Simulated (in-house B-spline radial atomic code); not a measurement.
Rn. Computed with a B-spline radial atomic code. Model: non-relativistic spherical atom: semilocal Troullier-Martins pseudo-atom, one channel per l, against all electrons, high spin, G0W0 and RPA with empty states to l = 8, local potential for every l without a channel, a model core (radius 0 = none) keeps its share of the functional.

The core holds an angular momentum without a channel of its own, so the local potential lets valence electrons into it.

Without relativity these are model numbers for so heavy an element.

What the tables leave out is listed at the end.

The pseudopotential gives back the lowest level of each angular momentum of its own functional in the configuration it was made in; a second state of the same l is only approximately right. Exact exchange, RPA and GW see the smooth pseudo-orbitals and miss the exchange with the core, for which the functional's share stands in. The column with an uncorrelated core keeps all orbitals and exact exchange, and so separates missing core correlation from pseudisation. Only the three outermost levels and the lowest empty one were computed. RPA here is direct RPA, with no exchange kernel, and its energies carry an (l + 1/2)⁻⁴ tail. A hybrid on a potential with a model core restores only its own semilocal share of the core's exchange.

Command:
```bash
python run_psgw.py task.json out
```
Settings (lengths in bohr, energies in hartree):
```
Z                      86
electrons              86
configuration          [Xe] 4f14 5d10 6s2 6p6
generated_in           [Xe] 4f14 5d10 6s2 6p6
functional             lda,vwn
core_shells            12
radius_factor          1.15
core_correction        True
```

Cost of the run: 48 s on 1 thread of Arm Neoverse N1, on a shared host.

Given: made with LDA VWN5; model core radius 0.795 bohr; local radius 1.276 bohr; mean-field start LDA VWN5.

Valence shells of the generating configuration: 5d, 6s, 6p.

Channel: s 2.118, p 2.436, d 1.071 (radii in bohr).

Computed: largest level miss in the spin-unpolarised generating configuration 0 eV; valence RPA correlation energy pseudo -1.3439 hartree; all-electron RPA polarisability, core included 31.101 bohr³; pseudo-atom RPA polarisability 31.013 bohr³.

```csv
level,occupied,mean-field all-electron (eV),mean-field pseudo minus all (eV),G0W0 all-electron (eV),G0W0 uncorrelated core minus all (eV),G0W0 pseudo minus all (eV),exchange self-energy all-electron (eV),exchange self-energy pseudo (eV)
6p,1,-7.9778,0,-11.669,0.052,-0.571,-17.656,-16.555
```

(1) What is the valence RPA correlation energy all-electron orbitals?

Given: mean-field start PBE0.

Computed: valence RPA correlation energy all-electron orbitals -0.95032 hartree; valence RPA correlation energy pseudo -1.2785 hartree; pseudo-atom RPA polarisability 26.543 bohr³.

```tsv
level	occupied	mean-field all-electron (eV)	mean-field pseudo minus all (eV)	G0W0 all-electron (eV)	G0W0 uncorrelated core minus all (eV)	G0W0 pseudo minus all (eV)	exchange self-energy all-electron (eV)	exchange self-energy pseudo (eV)
6p	1	-9.0281	-0.092	-11.891	0.054	-0.407	-17.576	-16.825
```

(2) What is the all-electron RPA polarisability, core included?

Answers

(1) -1.0064 hartree.

(2) 27.521 bohr³.

Among the listed levels the largest G0W0 shift of the pseudo-atom is -0.57 eV, for 6p on the LDA VWN5 start, while leaving the core uncorrelated moves that level by +0.05 eV. So pseudisation and the lost core exchange, not the missing core correlation, make the error. Not in the tables (levels of low weight, unsolved or above zero; the highest and the empty levels are kept at any weight): on LDA the G0W0 levels 6s (pseudo minus all -0.91 eV, weights 0.10 and 0.09), 5d (pseudo minus all +3.11 eV, weights 0.28 and 0.59); on PBE0 the G0W0 levels 6s (pseudo minus all +0.32 eV, weights 0.11 and 0.23), 5d (pseudo minus all +4.95 eV, weights 0.51 and 0.70); no Hartree-Fock pseudo-atom is run with a model core.
